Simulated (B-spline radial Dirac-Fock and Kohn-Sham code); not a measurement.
## How the binding energies of Es²²⁺ add up

System: the Es²²⁺ ion in the configuration [Xe] 4f14 5d9; nuclear rms radius 5.8505 fm (A = 252).

Method: Dirac-Fock (average of configuration) total-energy differences with a finite nucleus, the Breit interaction including its frequency dependence, and self-energy and vacuum-polarisation corrections. Computed with a radial finite-basis atomic code. Electron correlation is not included. Energies are counted from the vacuum level. Subshells whose hole state is unreliable or did not converge are left out.

All terms are in eV, carry their sign (relaxation lowers the binding energy) and add up to the binding energy; ⟨r⟩ is the mean radius of the orbital in the initial state.

```tsv
subshell	−ε (Koopmans)	relaxation	Gaunt	retardation	self-energy	vacuum polarisation	binding energy	⟨r⟩ (bohr)
K (1s)	139986.8	-101.30	-689.51	67.21	-463.38	129.66	138929.5	0.012
L1 (2s)	27524.0	-56.32	-87.63	7.05	-79.89	21.86	27329.1	0.050
L2 (2p1/2)	26604.1	-62.76	-146.56	13.05	-10.18	3.38	26401.0	0.040
L3 (2p3/2)	21049.8	-55.01	-89.00	22.13	-7.47	-0.61	20919.8	0.052
M1 (3s)	7583.3	-28.06	-18.12	1.52	-18.80	5.19	7525.0	0.131
M2 (3p1/2)	7162.9	-29.85	-29.87	2.12	-2.92	0.90	7103.2	0.123
M3 (3p3/2)	5846.1	-25.72	-17.67	4.62	-2.06	-0.19	5805.1	0.143
M4 (3d3/2)	5196.2	-29.62	-13.33	1.35	1.09	-0.22	5155.5	0.123
N1 (4s)	2431.6	-9.48	-4.53	0.40	-5.18	1.44	2414.2	0.283
N2 (4p1/2)	2236.4	-9.73	-7.46	0.51	-0.72	0.24	2219.3	0.280
N3 (4p3/2)	1874.4	-7.82	-4.04	1.18	-0.50	-0.06	1863.1	0.317
N4 (4d3/2)	1567.0	-8.22	-2.52	0.23	0.33	-0.07	1556.8	0.311
N6 (4f5/2)	1096.7	-8.80	-0.27	-0.07	0.31	-0.05	1087.9	0.304
N7 (4f7/2)	1078.9	-8.51	0.18	-0.06	0.24	-0.05	1070.7	0.309
O1 (5s)	940.7	-1.68	-1.26	0.11	-1.46	0.41	936.8	0.569
O2 (5p1/2)	855.9	-1.63	-1.97	0.13	-0.18	0.07	852.3	0.583
O3 (5p3/2)	755.9	-1.21	-1.05	0.33	-0.12	-0.02	753.8	0.646
O4,5 (5d)	615.2	-1.03	-0.42	0.06	0.07	-0.02	613.9	0.702
```

For the deepest level, K (1s), the Breit terms make up -0.448 % of the binding energy, QED -0.240 % and orbital relaxation -0.073 %.

Going to the tabulated ground configuration of the next ion removes an electron from O4,5 (5d), computed at 613.9 eV. NIST lists 606 ± 4 eV as the ionisation energy of this species (theoretical), -7.91 eV from the computed value. Where a p, d or f shell is open in either ion the computed value averages over both j values and all terms, while the table refers to the lowest levels; that difference holds spin-orbit splitting (largest in heavy or highly charged ions), term energies where several electrons share open shells, and correlation, and it can reach 10 % or more.
